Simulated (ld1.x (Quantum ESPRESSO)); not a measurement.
**Building the RRKJ potential for americium (PBE, scalar-relativistic).**

```
Element                 : americium
Generator               : ld1.x (Quantum ESPRESSO) 7.5
Type                    : norm-conserving RRKJ (Kleinman–Bylander form)
Functional              : PBE
Relativity              : scalar-relativistic
Frozen core             : [Xe] 4f14 5d10 6s2
Valence charge          : 15
Reference configuration : 5f7 6p6 6d0 7s2 7p0
Partial waves           : 7s (bound): rc 2.80 bohr; 6d (bound, empty): rc 4.20 bohr; 5f (bound): rc 1.35 bohr; 6p (bound): rc 2.10 bohr
Local potential         : the p channel
Core correction         : none
```

All-electron outer shells of the reference configuration (PBE, scalar-relativistic, ld1.x):

| shell | level (eV) | outermost node (bohr) | outermost maximum (bohr) |
| --- | --- | --- | --- |
| 5d | -111.16 | 0.41 | 0.75 |
| 6s | -50.82 | 0.73 | 1.26 |
| 6p | -22.86 | 0.83 | 1.52 |
| 7s | -3.88 | 1.66 | 3.43 |
| 5f | -2.53 | 0.41 | 0.96 |
| 6d | -1.18 | 1.01 | 2.45 |
| 7p | -0.94 | 2.15 | 5.12 |

Problem. Does the generator finish with these settings?

Solution. No. ld1.x (Quantum ESPRESSO) 7.5 stopped with "compute_chi: n is too large": the Bessel-function wave could not be built (negative determinant in compute_phi), and the routine for χ then failed on it.

Run time: the calculation behind this lasted 0.2 s of wall time on one thread (processor not recorded).
